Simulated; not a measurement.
Consider the formal exchange of groups at the Sb–C bond: `O=[C](S)[SbH2]` + CH₃NH₂ → `[CH3][SbH2]` + `NC(=O)S`.

Isolated molecules relaxed with PBE0-D4/def2-TZVP; ΔE leaves out vibrations. CCSD(T)/CBS adds triple-zeta CCSD(T) − MP2 to the extrapolated MP2 energy (def2 sets, frozen cores). Functionals use def2-TZVPP. B3LYP here is the variant with VWN-RPA as its local correlation; programs differ in this. def2 core potentials past Kr. For Sb outer-core shells are correlated without core-valence functions, which leaves a few kJ/mol of doubt a bond. Each species was taken in one conformer, which may not be the lowest.

```tsv
level	ΔE (kJ/mol)
B3LYP-D4	-82.9
r2SCAN0-D4	-96.3
CCSD/def2-SVP	-90.0
MP2/def2-QZVPP	-87.7
```

Q: What does CCSD(T)/CBS give? (Estimate.)

A: The calculation gave: -83.5 kJ/mol. The listed levels differ from it by 0.6, -12.8, -6.5, -4.2 kJ/mol.

Largest T1 diagnostic among the species: 0.017.

Leaving LDA and LC-ωPBE aside and taking each functional with its dispersion term where it has one, the values, not all of them listed here, spread over 22.2 kJ/mol, from r2SCAN0-D4 to BLYP-D4. LDA lies −12.7 kJ/mol from PBE without D4. From PBE to PBE0 (25 % exact exchange), in def2-TZVPP and without D4, ΔE moves by −9.3 kJ/mol.

CCSD(T)/CBS has its own doubt, a few kJ/mol and more with outer-core shells, so smaller differences from it don't rank the levels.

Wall times of runs on species here (7 atoms): BLYP-D4/def2-TZVPP single point (4 runs), 0.9 to 2.1 s each; PBE0-D4/def2-TZVPP single point (4 runs), 1.1 to 3.1 s each; MP2/def2-QZVPP single point (4 runs), 4.9 to 16 s each; PBE0-D4/def2-TZVP vibrational analysis (4 runs), 25 s to 1.9 min each. They ran on 2 threads of Arm Neoverse V2 (where recorded). Some hosts were shared, so the times are rough. The program was a development build.
